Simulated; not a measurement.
The numbers below are computed, except where a source is named.
Task: Ionisation of Ac49+, [Kr] 4d4, to Ac50+, [Kr] 4d3, under several functionals. Dirac Kohn-Sham, spin-unpolarised, spherical densities, point nucleus; open shells fill j = l - 1/2 first; a radial shooting solver on a logarithmic mesh with Libxc functionals. Known Delta-SCF values: exchange-only PBE 2763.5 eV. What does AM05 give, and what is its highest occupied eigenvalue?

Result: 2765.6 eV by Delta-SCF; the 4d3/2 eigenvalue is -2729.5 eV. NIST: 2762 eV (theoretical).

Beside tabulated values, note that spin-unpolarised runs miss the spin-polarisation part of the exchange energy of open shells.

Cost: 12 timed runs behind this took 0.14 to 0.15 s of wall time each (median 0.15 s), on one thread (processor not recorded).
